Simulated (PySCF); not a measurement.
Species: benzylamine, C7H9N.
SMILES with atom numbers: `[NH2:1][CH2:2][c:3]1[cH:4][cH:5][cH:6][cH:7][cH:8]1`

Structure used (PBE0-D3(BJ)/def2-TZVP), in Å, numbered top down from 1:
```xyz
17
C7H9N angstrom
N      2.7295    0.0190    0.1913
C      1.6675    0.9726   -0.1109
C      0.2738    0.4024   -0.0774
C     -0.2674   -0.2273   -1.1950
C     -1.5239   -0.8105   -1.1462
C     -2.2643   -0.7702    0.0267
C     -1.7408   -0.1393    1.1454
C     -0.4830    0.4423    1.0895
H      2.6987   -0.7476   -0.4711
H      2.5685   -0.3921    1.1038
H      1.8685    1.3953   -1.0992
H      1.7436    1.7971    0.6034
H      0.3034   -0.2548   -2.1186
H     -1.9307   -1.2925   -2.0281
H     -3.2484   -1.2226    0.0661
H     -2.3167   -0.0948    2.0629
H     -0.0811    0.9416    1.9662
```

NICS is the negative of the GIAO shielding at a point without a nucleus: at the ring centre (0) and 1 Å above and below it (1); zz is the component along the ring normal. Level: GIAO B97-2/pcSseg-2 (PySCF, non-relativistic, gas phase) on the PBE0-D3(BJ)/def2-TZVP geometry, one conformer.

Ring bond lengths (Å): C3–C4 1.392, C4–C5 1.386, C5–C6 1.388, C6–C7 1.387, C7–C8 1.387, C8–C3 1.391.

Problem. Give the NICS values of each ring in ppm.

Solution. 
```json
{"ring": "C3–C4–C5–C6–C7–C8", "type": "6-membered carbocycle; formal bonds all aromatic", "NICS(0)": "-8.6", "NICS(1), two faces": "-10.2 / -9.9", "NICS(1)zz, two faces": "-29.4 / -28.4", "rms pucker (Å)": "0.00", "centre to ring atoms, mean (Å)": "1.39"}
```

Problem. What can be read from them?

Solution. 
- C3–C4–C5–C6–C7–C8: mean NICS(1)zz -28.9 ppm, shielded. The ring is flat and has no four-coordinate atom; by the NICS criterion it is aromatic.

Problem. What does the geometric index give? HOMA = 1 − mean of α(R − Ropt)² over the ring bonds, with Krygowski's 1993 parameters (CC: Ropt 1.388 Å, α 257.7 Å⁻²).

Solution. 
- C3–C4–C5–C6–C7–C8: HOMA 1.00 = 1 − EN − GEO, with mean bond length 1.389 Å, EN = α(Ropt − mean)² = 0.000 and GEO = α × variance = 0.001. The geometric and the magnetic index point the same way.

Problem. At the first NICS(1) probe listed for ring C3–C4–C5–C6–C7–C8, 1 Å off the ring, what do the in-plane components average?

Solution. The isotropic value is a third of the trace: (3 × -10.2 − (-29.4))/2 = -0.6 ppm.

Problem. How shielded are the nuclei of the rings and their hydrogens (means over atoms taken as equivalent)?

Solution. 
```
   atoms                  environment  σ isotropic (ppm)  principal values of the symmetric part, first atom (ppm)
      C3  substituted aromatic carbon               29.6                                       -64.0, -19.9, 172.8
 C4 (×2)           aromatic CH carbon               51.2                                        -53.4, 42.6, 164.6
 C5 (×2)           aromatic CH carbon               49.5                                        -62.3, 37.0, 173.8
      C6           aromatic CH carbon               52.2                                        -59.1, 39.5, 176.2
H13 (×2)            aromatic hydrogen              24.16                                          20.8, 22.7, 28.9
H14 (×2)            aromatic hydrogen              24.03                                          20.8, 23.9, 27.4
     H15            aromatic hydrogen              24.13                                          21.0, 24.1, 27.2
```

Problem. How do the values depend on the level or the medium?

Solution. 
```csv
level,"NICS(0), C3–C4–C5–C6–C7–C8","mean NICS(1)zz, C3–C4–C5–C6–C7–C8"
"B97-2/pcSseg-2, gas",-8.6,-28.9
"KT3/pcSseg-2, gas",-8.4,-27.8
"PBE0/pcSseg-2, gas",-8.5,-29.1
"wB97X-D/pcSseg-2, gas",-8.3,-29.2
"WP04/pcSseg-2, IEF-PCM chloroform",-8.9,-28.3
"wB97X-D/pcSseg-2, IEF-PCM chloroform",-8.1,-29.2
```

The geometry is the same throughout; the continuum's cavity takes Bondi-type radii × 1.2.

Wall times with 17 atoms in the input: B97-2/pcSseg-2 NMR shielding, 81 s; KT3/pcSseg-2 NMR shielding, 87 s; PBE0/pcSseg-2 NMR shielding, 99 s; WP04/pcSseg-2 NMR shielding, 1.7 min; wB97X-D/pcSseg-2 NMR shielding (2 runs), 1.8 to 2.4 min each. They ran on 2 threads of Intel Xeon at 2.7 GHz. The times give a sense of scale, and aren't a controlled comparison. The hosts were shared with other jobs, which can slow a run.
